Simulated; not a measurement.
C2H9NOSi, SMILES `OCCN[SiH3]`. Charge 0, multiplicity 1.

```xyz
14

O     1.598   -0.048    1.832
C     0.304    0.511    1.700
C    -0.463   -0.117    0.555
N     0.249    0.050   -0.688
Si   -0.468   -0.102   -2.237
H     1.505   -0.954    2.139
H    -0.267    0.416    2.632
H     0.459    1.573    1.498
H    -1.445    0.365    0.482
H    -0.654   -1.177    0.797
H     1.237   -0.130   -0.583
H     0.555    0.279   -3.245
H    -1.645    0.806   -2.311
H    -0.965   -1.472   -2.573
```

Problem. What are the harmonic wavenumbers in cm⁻¹ at PBE0-D4/def2-TZVP (finite differences of forces, unscaled)? (Estimate.)

Solution. The program gave: 57, 114, 128, 228, 305, 320, 482, 521, 677, 702, 803, 904, 915, 958, 969, 987, 1052, 1110, 1176, 1200, 1257, 1368, 1380, 1407, 1437, 1489, 1493, 2165, 2211, 2233, 2942, 3022, 3057, 3111, 3606, 3853.

Problem. Is this a minimum?

Solution. Yes, all 36 modes are real.

Problem. Give the ideal-gas thermochemistry at 298.15 K and 1 bar (rigid rotor, harmonic oscillator; point group C1, symmetry number 1).

Solution. Zero-point energy 296.9 kJ/mol; H(298) − E = 319.1 kJ/mol; entropy 354.3 J/(mol·K), of which translation 165.1, rotation 112.1, vibration 77.0; G(298) − E = 213.4 kJ/mol. Modes under 100 cm⁻¹ are hindered rotations or soft bends, so the harmonic entropy is rough.

Problem. And at 400, 500, 600, 800 and 1000 K?

Solution. 
```
T (K)  H − E (kJ/mol)  S (J/mol/K)  G − E (kJ/mol)
  400           332.4        392.5           175.4
  500           348.2        427.7           134.4
  600           366.4        460.8            89.9
  800           408.2        520.7            -8.4
 1000           455.5        573.4          -117.9
```

Wall times of runs on this molecule (14 atoms): PBE0-D4/def2-TZVP relaxation, 45 s; PBE0-D4/def2-TZVP vibrational analysis, 3.7 min. They ran on 4 threads of Arm Neoverse V1. The hosts were shared, so the times are rough. The program was a development build.
